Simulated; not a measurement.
Geometry optimisation, DFT PBE, scalar-relativistic, plane waves, PAW.

input.yaml

```yaml
accuracy: low
crystal:
  lattice:
    - [5.727565, 0.0, 0.0]
    - [0.0, 8.591347, 0.0]
    - [0.0, 0.0, 19.1]
  atoms:
    - { symbol: Al, position: [0.0, 0.0, 0.052356] }
    - { symbol: Al, position: [0.5, 0.0, 0.052356] }
    - { symbol: Al, position: [0.0, 0.3333333, 0.052356] }
    - { symbol: Al, position: [0.5, 0.3333333, 0.052356] }
    - { symbol: Al, position: [0.0, 0.6666667, 0.052356] }
    - { symbol: Al, position: [0.5, 0.6666667, 0.052356] }
    - { symbol: Al, position: [0.25, 0.1666667, 0.158377] }
    - { symbol: Al, position: [0.75, 0.1666667, 0.158377] }
    - { symbol: Al, position: [0.25, 0.5, 0.158377] }
    - { symbol: Al, position: [0.75, 0.5, 0.158377] }
    - { symbol: Al, position: [0.25, 0.8333333, 0.158377] }
    - { symbol: Al, position: [0.75, 0.8333333, 0.158377] }
    - { symbol: Al, position: [0.0, 0.0, 0.2643979] }
    - { symbol: Al, position: [0.5, 0.0, 0.2643979] }
    - { symbol: Al, position: [0.0, 0.3333333, 0.2643979] }
    - { symbol: Al, position: [0.5, 0.3333333, 0.2643979] }
    - { symbol: Al, position: [0.0, 0.6666667, 0.2643979] }
    - { symbol: Al, position: [0.5, 0.6666667, 0.2643979] }
    - { symbol: Al, position: [0.25, 0.1666667, 0.3704188] }
    - { symbol: Al, position: [0.75, 0.1666667, 0.3704188] }
    - { symbol: Al, position: [0.25, 0.5, 0.3704188] }
    - { symbol: Al, position: [0.75, 0.5, 0.3704188] }
    - { symbol: Al, position: [0.25, 0.8333333, 0.3704188] }
    - { symbol: Al, position: [0.75, 0.8333333, 0.3704188] }
    - { symbol: Al, position: [0.0, 0.0, 0.4764398] }
    - { symbol: Al, position: [0.5, 0.0, 0.4764398] }
    - { symbol: Al, position: [0.0, 0.3333333, 0.4764398] }
    - { symbol: Al, position: [0.5, 0.3333333, 0.4764398] }
    - { symbol: Al, position: [0.0, 0.6666667, 0.4764398] }
    - { symbol: Al, position: [0.5, 0.6666667, 0.4764398] }
    - { symbol: C, position: [0.747581, 0.4949748, 0.5198953] }
    - { symbol: H, position: [0.8988283, 0.4301199, 0.5387435] }
    - { symbol: H, position: [0.7552826, 0.6148433, 0.5387435] }
    - { symbol: H, position: [0.5871637, 0.4405908, 0.5387435] }
basis:
  ecutwfc: 420.0
kpoints:
  mp_grid: { grid: [2, 1, 1] }
hamiltonian:
  xc: pbe
scf:
  occupations: { method: fermi_dirac, width: 0.1 }
  lower_state_search: "off"
relax:
  f_tol: 0.08
  max_steps: 25
  adjacent_minimum: "off"
  constraints: [{ sites: [0, 1, 2, 3, 4, 5] }]
output:
  write_density: true
  write_potential: true
  elf: true
  volumetric_format: npy
```

Launched with:

```bash
$ dft run input.yaml --threads 1 --pin off --max-ram 3072MiB --backend cpu --events-out ev --progress --plain --runs-dir out
```

Where does it end, and by what steps?

The run converged. The threshold is loose, so the end isn't yet a minimum. The force dipped under the threshold on the way, but the program's further checks kept it going. Limits of this set-up: coarse k mesh, thin slab, slab without dipole correction, odd electron count without spin, low accuracy level. After 19 steps the energy has fallen by 4.750 eV; H32 moved furthest, 2.58 Å. Parted: Al27–C31, Al27–H32, Al28–H34, Al29–C31, Al30–C31.

| step | energy less start (eV) | largest force component (eV/Å) | accepted |
| --- | --- | --- | --- |
| 0 | 0.0000 | 3.384 | yes |
| 1 | -1.7398 | 1.782 | yes |
| 2 | -2.5886 | 1.203 | yes |
| 3 | -3.0252 | 1.187 | yes |
| 4 | -3.4084 | 1.130 | yes |
| 5 | -3.7608 | 0.847 | yes |
| 6 | -4.0040 | 1.006 | yes |
| 7 | -4.1423 | 0.828 | yes |
| 8 | -4.2825 | 0.637 | yes |
| 9 | -4.4299 | 0.471 | yes |
| 10 | -4.5424 | 0.483 | yes |
| 11 | -4.6137 | 0.317 | yes |
| 12 | -4.6617 | 0.143 | yes |
| 13 | -4.6941 | 0.226 | yes |
| 14 | -4.7130 | 0.280 | yes |
| 15 | -4.7321 | 0.090 | yes |
| 16 | -4.7448 | 0.089 | yes |
| 17 | -4.7496 | 0.120 | yes |
| 18 | -4.7502 | 0.049 | yes |
| 19 | -4.7502 | 0.049 | yes |

```xyz
34
Lattice="5.7276 0.0000 0.0000 0.0000 8.5913 0.0000 0.0000 0.0000 19.1000" Properties=species:S:1:pos:R:3
Al 0.000 0.000 1.000
Al 2.864 0.000 1.000
Al 0.000 2.864 1.000
Al 2.864 2.864 1.000
Al 0.000 5.728 1.000
Al 2.864 5.728 1.000
Al 1.449 1.434 3.058
Al 4.279 1.435 3.058
Al 1.448 4.294 3.056
Al 4.280 4.294 3.056
Al 1.438 7.162 3.064
Al 4.289 7.162 3.060
Al -0.002 0.021 5.074
Al 2.864 -0.005 5.107
Al -0.005 2.866 5.110
Al 2.866 2.865 5.144
Al -0.002 5.707 5.074
Al 2.864 5.735 5.106
Al 1.452 1.410 7.174
Al 4.284 1.412 7.177
Al 1.450 4.316 7.169
Al 4.286 4.313 7.172
Al 1.422 7.161 7.119
Al 4.307 7.160 7.117
Al 0.005 0.031 9.256
Al 2.865 -0.076 9.144
Al 0.010 2.869 9.050
Al 2.871 2.863 9.245
Al 0.003 5.691 9.255
Al 2.863 5.791 9.132
C 2.921 2.800 11.263
H 3.650 2.050 11.603
H 3.209 3.781 11.665
H 1.927 2.529 11.650
```

Run time: 3.1 min on 1 thread of Arm Neoverse V2, on a shared host, peak memory 0.89 GiB.
